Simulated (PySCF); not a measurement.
C3H8BFO, SMILES COB(C)CF. Atoms are numbered in the order given.

```xyz
14

C      2.4509     0.2521     0.1291
O      1.2414    -0.4199     0.3548
B      0.0193     0.0321    -0.0151
C     -0.2394     1.3926    -0.7616
C     -1.1608    -0.9532     0.3745
F     -2.4061    -0.4843     0.0053
H      2.3137     1.2006    -0.4132
H      3.1234    -0.3942    -0.4562
H      2.9371     0.4653     1.0940
H      0.2755     1.4196    -1.7373
H     -1.3132     1.5414    -0.9371
H      0.1398     2.2525    -0.1837
H     -0.9971    -1.9415    -0.0965
H     -1.1564    -1.1350     1.4664
```
Charge 0, spin multiplicity 1.

Geometry optimised at PBE0-D3(BJ)/def2-SVP. The geometry has at least one imaginary mode, so it is a saddle point at that level. This is a generated structure with no PubChem entry under its InChIKey; it may be hypothetical. One conformer was computed; it need not be the lowest.

Method: TDA-LC-ωPBE/def2-SVPD (PySCF).

Vertical excitations. Isolated molecule, no solvent.

Q: Estimate the UV-visible absorptions. (Estimate from the structure and the level; the computed values follow.)

A: 
```
state  energy (eV)  λ (nm)      f                                                                    main pairs
-----  -----------  ------  -----  ----------------------------------------------------------------------------
S1            6.95     178  0.000                                                              HOMO→LUMO+1 93 %
S2            8.30     149  0.039                                                                HOMO→LUMO 84 %
S3            8.68     143  0.004                                                            HOMO−2→LUMO+1 90 %
S4            8.85     140  0.155                                                            HOMO−1→LUMO+1 74 %
S5            8.90     139  0.025                                                              HOMO−1→LUMO 77 %
S6            9.01     138  0.046      HOMO→LUMO+4 27 %, HOMO−1→LUMO+1 16 %, HOMO→LUMO+3 15 %, HOMO−2→LUMO 13 %
S7            9.44     131  0.002  HOMO−3→LUMO 31 %, HOMO−1→LUMO+4 18 %, HOMO−3→LUMO+4 15 %, HOMO−1→LUMO+2 13 %
S8            9.48     131  0.016                          HOMO→LUMO+3 33 %, HOMO→LUMO+2 27 %, HOMO−2→LUMO 24 %
S9            9.72     128  0.112                                                            HOMO−3→LUMO+1 86 %
S10           9.88     125  0.002        HOMO→LUMO+4 18 %, HOMO−2→LUMO 15 %, HOMO→LUMO+3 15 %, HOMO−5→LUMO 10 %
T1            6.33     196      0                                                              HOMO→LUMO+1 92 %
T2            7.43     167      0                                                            HOMO−1→LUMO+1 81 %
T3            8.06     154      0                                            HOMO→LUMO 43 %, HOMO−2→LUMO+1 31 %
T4            8.07     154      0                                            HOMO−2→LUMO+1 52 %, HOMO→LUMO 26 %
```
Triplets are in the Tamm–Dancoff approximation.
